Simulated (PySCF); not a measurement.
Atomic charges by several schemes

C2H9F3OSi4.
Geometry (GFN2-xTB, Å), atoms numbered from 1 in this order:
```xyz
19
C2H9F3OSi4 angstrom
O      0.670   -0.929    1.275
C      1.169   -0.300    0.366
Si     0.169    0.646   -0.937
Si    -0.206    2.687    0.136
Si    -1.602   -0.861   -1.171
Si    -2.031   -2.028    0.797
C      2.694   -0.229    0.241
F      3.377   -0.771    1.250
F      3.095   -0.844   -0.887
F      3.094    1.054    0.136
H      1.140    0.828   -2.027
H     -1.239    3.405   -0.616
H      0.966    3.557    0.236
H     -0.715    2.461    1.491
H     -2.735   -0.039   -1.632
H     -1.337   -1.735   -2.327
H     -2.162   -1.112    1.927
H     -3.320   -2.723    0.662
H     -1.036   -3.059    1.071
```

Density: PBE0/pcSseg-1 (PySCF); schemes: Mulliken, IAO, Hirshfeld and ESP-fitted. Geometry: GFN2-xTB, one conformer, isolated molecule.

Q: For which atoms does the sign change between the 4 schemes (beyond +0.03 e in one, beyond −0.03 e in another)?

A: C2.

Q: Which atoms carry the lowest charge in the Mulliken, IAO, Hirshfeld and ESP-fitted schemes?

A: All schemes agree: Mulliken O1 (-0.321); IAO O1 (-0.346); Hirshfeld O1 (-0.160); ESP-fitted O1 (-0.362).

Q: At which atom do the 4 schemes differ most?

A: At C7: from +0.246 (Hirshfeld) to +0.838 e (Mulliken), 0.592 e apart.

Q: Tabulate the Mulliken, IAO, Hirshfeld and ESP-fitted charges.

A: In e:

```json
{"atom": "O1", "environment": "carbonyl oxygen", "Mulliken": "-0.321", "IAO": "-0.346", "Hirshfeld": "-0.160", "ESP-fitted": "-0.362"}
{"atom": "C2", "environment": "carbonyl carbon", "Mulliken": "-0.071", "IAO": "+0.100", "Hirshfeld": "+0.050", "ESP-fitted": "+0.211"}
{"atom": "Si3", "environment": "SiH silicon", "Mulliken": "+0.062", "IAO": "+0.243", "Hirshfeld": "+0.156", "ESP-fitted": "+0.131"}
{"atom": "Si4", "environment": "SiH3 silicon", "Mulliken": "+0.290", "IAO": "+0.324", "Hirshfeld": "+0.225", "ESP-fitted": "+0.239"}
{"atom": "Si5", "environment": "SiH2 silicon", "Mulliken": "+0.022", "IAO": "+0.161", "Hirshfeld": "+0.156", "ESP-fitted": "+0.103"}
{"atom": "Si6", "environment": "SiH3 silicon", "Mulliken": "+0.242", "IAO": "+0.333", "Hirshfeld": "+0.213", "ESP-fitted": "+0.223"}
{"atom": "C7", "environment": "CF3 carbon", "Mulliken": "+0.838", "IAO": "+0.768", "Hirshfeld": "+0.246", "ESP-fitted": "+0.684"}
{"atom": "F8", "environment": "fluorine of a CF3 group", "Mulliken": "-0.246", "IAO": "-0.257", "Hirshfeld": "-0.085", "ESP-fitted": "-0.212"}
{"atom": "F9", "environment": "fluorine of a CF3 group", "Mulliken": "-0.266", "IAO": "-0.276", "Hirshfeld": "-0.088", "ESP-fitted": "-0.233"}
{"atom": "F10", "environment": "fluorine of a CF3 group", "Mulliken": "-0.269", "IAO": "-0.281", "Hirshfeld": "-0.083", "ESP-fitted": "-0.241"}
{"atom": "H11", "environment": "Si–H hydrogen", "Mulliken": "+0.023", "IAO": "-0.067", "Hirshfeld": "-0.068", "ESP-fitted": "-0.063"}
{"atom": "H12", "environment": "Si–H hydrogen", "Mulliken": "-0.051", "IAO": "-0.095", "Hirshfeld": "-0.072", "ESP-fitted": "-0.076"}
{"atom": "H13", "environment": "Si–H hydrogen", "Mulliken": "-0.037", "IAO": "-0.082", "Hirshfeld": "-0.063", "ESP-fitted": "-0.054"}
{"atom": "H14", "environment": "Si–H hydrogen", "Mulliken": "-0.043", "IAO": "-0.089", "Hirshfeld": "-0.067", "ESP-fitted": "-0.065"}
{"atom": "H15", "environment": "Si–H hydrogen", "Mulliken": "-0.020", "IAO": "-0.082", "Hirshfeld": "-0.075", "ESP-fitted": "-0.062"}
{"atom": "H16", "environment": "Si–H hydrogen", "Mulliken": "-0.005", "IAO": "-0.073", "Hirshfeld": "-0.068", "ESP-fitted": "-0.045"}
{"atom": "H17", "environment": "Si–H hydrogen", "Mulliken": "-0.044", "IAO": "-0.090", "Hirshfeld": "-0.071", "ESP-fitted": "-0.057"}
{"atom": "H18", "environment": "Si–H hydrogen", "Mulliken": "-0.060", "IAO": "-0.107", "Hirshfeld": "-0.079", "ESP-fitted": "-0.080"}
{"atom": "H19", "environment": "Si–H hydrogen", "Mulliken": "-0.042", "IAO": "-0.086", "Hirshfeld": "-0.070", "ESP-fitted": "-0.042"}
```

Mean size of the charges over all atoms: IAO 0.203 e, ESP-fitted 0.168 e, Mulliken 0.155 e, Hirshfeld 0.110 e. Each set sums to the total charge, 0, to within 0.001 e. The Mulliken scheme counts on each atom the diagonal of the density matrix times the overlap matrix over that atom's basis functions.

Q: How many electrons does the IAO scheme count on F9?

A: Z − q = 9 − (-0.276) = 9.276.

Q: How closely do the schemes follow one another over all atoms?

A: Correlation coefficient and root-mean-square difference: IAO with ESP-fitted 0.98, 0.059 e; Mulliken with IAO 0.95, 0.081 e; Mulliken with ESP-fitted 0.94, 0.084 e; IAO with Hirshfeld 0.93, 0.154 e; Hirshfeld with ESP-fitted 0.88, 0.131 e; Mulliken with Hirshfeld 0.79, 0.167 e.

Q: Sum the charges by element, for elements with more than one atom.

A: 
```tsv
element	atoms	Mulliken	IAO	Hirshfeld	ESP-fitted
C	2	+0.766	+0.868	+0.297	+0.896
Si	4	+0.616	+1.060	+0.750	+0.695
F	3	-0.781	-0.814	-0.256	-0.686
H	9	-0.280	-0.768	-0.631	-0.544
```

These values come from a run that also computed NMR shieldings. Hardware: an Arm Neoverse N1 with one thread, on a shared host. Cost: 1.9 min, 1.1 GiB resident at most.
